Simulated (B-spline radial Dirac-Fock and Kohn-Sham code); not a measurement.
# Widths and yields of inner-shell holes in Ru⁶⁺

System: ruthenium as Ru⁶⁺ in the configuration [Kr] 4d2, inside a Watson sphere of charge -6 and radius 2.4 Å (a model of the Madelung potential; inside it an electron's potential energy is raised by 36.0 eV).

Input file task.json (cfg lists n, l and occupation; rrms is the nuclear radius in fm):

```json
{"items": [{
  "Z": 44,
  "q": 6,
  "cfg": [[1, 0, 2], [2, 0, 2], [2, 1, 6], [3, 0, 2], [3, 1, 6], [3, 2, 10], [4, 0, 2], [4, 1, 6], [4, 2, 2]],
  "A": 102,
  "rrms": 4.4809,
  "watson": [-6, 2.4],
  "do": ["binding", "quiet", "decay"],
  "holes": ["K", "L1", "L2", "L3", "M1", "M2", "M3", "M4", "M5", "N1", "N2", "N3"]
}]}
```

Command: `python xray_run.py task.json out`

Method: a relativistic independent-particle model: LDA orbitals of the hole state, radiative multipoles to third order, Auger rates from the Coulomb interaction with a continuum orbital, Dirac-Fock energies. Computed with an atomic code on a B-spline grid.

Partial widths are in eV. Coster-Kronig decay leaves a hole in the same principal shell; its rates are the weakest part of the model, often 1.5 to 2.5 times too large and more for N holes. Holes without an open Auger channel, or with an unreliable SCF state, are not listed.

```tsv
hole	radiative	Auger	Coster-Kronig	total	fluorescence yield	lifetime (fs)
K (1s)	4.14	1.08	0	5.22	0.793	0.126
L1 (2s)	0.0571	1.10	1.02	2.18	0.0262	0.302
L2 (2p1/2)	0.0848	1.64	0.0463	1.77	0.0480	0.373
L3 (2p3/2)	0.0819	1.78	0	1.86	0.0441	0.354
M1 (3s)	0.00114	0.194	2.16	2.35	0.000485	0.280
M2 (3p1/2)	0.000831	0.223	3.15	3.37	0.000247	0.195
M3 (3p3/2)	0.000740	0.230	3.50	3.73	0.000198	0.177
M4 (3d3/2)	6.78e-05	0.0944	0	0.0945	0.000718	6.97
M5 (3d5/2)	6.21e-05	0.0992	0	0.0993	0.000625	6.63
N1 (4s)	3.73e-05	0	0.0366	0.0366	0.00102	18.0
```
